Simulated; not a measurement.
Program: an electronic-structure code. Geometries: PBE0-D4/def2-TZVP. ΔE: electronic, gas phase. CBS: MP2 limit from def2 TZ/QZ plus the TZ coupled-cluster correction, frozen cores. This one scheme is used for every species. DFT in def2-TZVPP. Scalar relativity is left out up to krypton. One conformer a species, not always the lowest.

`Cl[BH][ZnH]` + NH₃ → `NBCl` + `[ZnH2]`  (cleavage of the B–Zn bond)

(1) Is it downhill or uphill in electronic energy at CCSD(T)/CBS, and by how much? (Estimate.)

(2) What do these levels give: LDA (SPW92), revPBE-D4, BLYP-D4, r2SCAN-D4, PBE0-D4, r2SCAN0-D4, B2PLYP, BLYP, BHLYP, HF/def2-SVP, MP2/def2-SVP, SCS-MP2/def2-QZVPP? (An estimate is asked.)

(3) What do rigid-rotor, harmonic-oscillator terms from PBE0-D4/def2-TZVP frequencies (298.15 K, 1 bar) make of the CCSD(T)/CBS value? (Estimate.)

Largest T1 diagnostic among the species: 0.016.

Answers

(1) The program gave: Downhill: ΔE = -154.1 kJ/mol.

(2) The calculation gave: LDA (SPW92) -172.7, revPBE-D4 -156.2, BLYP-D4 -160.7, r2SCAN-D4 -164.5, PBE0-D4 -160.3, r2SCAN0-D4 -166.3, B2PLYP -163.3, BLYP -158.5, BHLYP -168.7, HF/def2-SVP -178.9, MP2/def2-SVP -177.0, SCS-MP2/def2-QZVPP -159.5 kJ/mol.

(3) The calculation gave: ΔZPE = -2.0 kJ/mol, ΔH = -158.7 kJ/mol, ΔS = -22 J/(mol·K), ΔG = -152.1 kJ/mol.

From PBE to PBE0 (25 % exact exchange), in def2-TZVPP and without D4, ΔE moves by −3.9 kJ/mol. At CCSD(T), def2-SVP lies −15.9 kJ/mol from the extrapolated value and def2-TZVPP −4.6 kJ/mol. Leaving LDA and LC-ωPBE aside and taking each functional with its dispersion term where it has one, the values, not all of them listed here, spread over 14.7 kJ/mol, from B97M-V to revPBE-D4. LDA lies −16.8 kJ/mol from PBE without D4.

Wall-clock times of runs on species here (3 to 6 atoms): revPBE-D4/def2-TZVPP single point (4 runs), 0.56 to 2.5 s each; PBE-D4/def2-TZVPP single point (4 runs), 0.85 to 2.8 s each; PBE0-D4/def2-TZVPP single point (4 runs), 0.46 to 3.3 s each; B97M-V/def2-TZVPP single point (4 runs), 1.2 to 8.5 s each; CCSD(T)/def2-QZVPP single point, 10 s; PBE0-D4/def2-TZVP vibrational analysis (4 runs), 7.5 to 80 s each. They ran on 2 threads of AMD EPYC 7R13 or Arm Neoverse V1 (where recorded). Some hosts were shared with other jobs. The program was a development build.
